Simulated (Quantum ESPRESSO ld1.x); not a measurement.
Species: U4+. Configuration: [Xe] 4f14 5d10 5f2.5 6s1.5 6p6 (fractional occupations, a model configuration). Method: Dirac Kohn-Sham, revPBE, spin-unpolarised, spherical densities, point nucleus; open shells fill j = l - 1/2 first; computed with ld1.x of Quantum ESPRESSO 7.5.

X-ray form factor f0, the Fourier transform of the density (f0(0) = 88):

sin(theta)/lambda (1/angstrom),f0 (electrons)
0.05,87.143
0.1,84.736
0.15,81.201
0.2,77.063
0.25,72.783
0.3,68.671
0.4,61.426
0.5,55.419
0.6,50.282
0.8,41.863
1,35.437
1.25,29.261
1.5,24.366
2,17.732

Timing: the calculation behind this needed 0.94 s of wall time on one thread (processor not recorded).
